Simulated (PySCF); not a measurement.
Spectrum to structure. Computed with TDDFT wB97X-D/def2-SVPD, vertical, gas phase, core orbitals frozen in the response in PySCF 2.14.0, density-fitted response routines. Geometries: GFN2-xTB, one conformer each.

| state | E (eV) | λ (nm) | f |
| --- | --- | --- | --- |
| S1 | 5.11 | 242.7 | 0.0004 |
| S2 | 6.28 | 197.4 | 0.052 |
| S3 | 6.63 | 187.0 | 0.024 |
| S4 | 6.68 | 185.5 | 0.144 |
| S5 | 6.92 | 179.0 | 0.040 |
| S6 | 7.06 | 175.7 | 0.089 |
| S7 | 7.09 | 174.9 | 0.158 |
| S8 | 7.22 | 171.7 | 0.0054 |

Orbital energies (eV): HOMO-3 -10.50, HOMO-2 -10.20, HOMO-1 -9.73, HOMO -9.40, LUMO 0.83, LUMO+1 1.26, LUMO+2 2.04.

Question: Which candidate is it? All have the formula C4H9ClOSi2.
A. `C=C1C[SiH2]O[Si@]1(C)Cl`
B. `C=C1C[Si@](C)(Cl)O[SiH2]1`
C. `C=C[Si@H](Cl)C(=C)O[SiH3]`
D. `C=C1[SiH2]O[Si@@]1(C)CCl`

Answer: D. Its S1, at 5.11 eV, is the lowest among the candidates; the nearest of the others has S1 at 6.23 eV. S1 is HOMO→LUMO (85%), HOMO-1→LUMO (10%). Löwdin shares by element: HOMO carbon 39% or more, silicon 23% (atoms not listed hold the other 38%); LUMO carbon 65% or more, silicon 15% (atoms not listed hold the other 21%). At the same level the other candidates give, for their lowest levels:
- `C=C1C[SiH2]O[Si@]1(C)Cl`: 6.35 eV (f 0.005); 6.61 eV (f 0.282); 7.23 eV (f 0.030); 7.41 eV (f 0.028); 7.54 eV (f 0.005); T1 4.16 eV; HOMO -9.51, LUMO 1.12 eV
- `C=C1C[Si@](C)(Cl)O[SiH2]1`: 6.46 eV (f 0.008); 6.62 eV (f 0.284); 6.95 eV (f 0.006); 7.03 eV (f 0.014); 7.46 eV (f 0.006); T1 4.12 eV; HOMO -9.52, LUMO 1.14 eV
- `C=C[Si@H](Cl)C(=C)O[SiH3]`: 6.23 eV (f 0.132); 6.62 eV (f 0.005); 6.63 eV (f 0.029); 6.82 eV (f 0.221); 7.00 eV (f 0.016); T1 4.23 eV; HOMO -9.12, LUMO 0.97 eV

Shape of the structure used: `[CH2:1]=[C:2]1[SiH2:3][O:4][Si@@:5]1([CH3:6])[CH2:7][Cl:8]`: O4–Si5–C7–Cl8 178°.
Triplets come from the Tamm–Dancoff approximation.

Run times: 4 timed runs behind this (TDDFT wB97X-D/def2-SVPD; inputs of 17 atoms) took 77 to 85 s of wall time each, on one thread of Arm Neoverse V2 or Intel Xeon. The hosts were shared, so the times are rough.
